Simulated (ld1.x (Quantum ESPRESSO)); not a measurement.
**Pseudopotential generation for Pd: PAW, PW91, fully relativistic.**

```
Element                 : Pd
Generator               : ld1.x (Quantum ESPRESSO) 7.5
Type                    : PAW
Functional              : PW91
Relativity              : fully relativistic
Frozen core             : [Kr]
Valence charge          : 10
Reference configuration : 4d10 5s0 5p0
Partial waves           : 5s (bound, empty): rcut 2.45, rcutus 2.80 bohr; 5s channel at 0.9 Ry: rcut 2.45, rcutus 2.80 bohr; 5p (bound, empty): rcut 3.25, rcutus 4.25 bohr; 5p channel at 0.4 Ry: rcut 3.25, rcutus 4.25 bohr; 4d (bound): rc 0.50 bohr; 4d channel at 1 Ry: rc 0.50 bohr
Local potential         : all-electron potential smoothed inside 3.70 bohr (lloc = -1)
Core correction         : a·sin(br)/r model core, default radius (core density twice the valence density)
Augmentation charge     : BESSEL, radius 0.55 bohr
```

Open shells are filled in proportion to 2j + 1 (rel_dist='average').

Question: Does this generation succeed?

Answer: No. ld1.x (Quantum ESPRESSO) 7.5 stopped with "invmat: error in DGETRF": a PAW channel has rcut = rcutus, so it is not pseudised and its block of the matrix B = ⟨φ|χ⟩ is zero.

Cost: the run behind this lasted 0.13 s of wall time on one thread (processor not recorded).
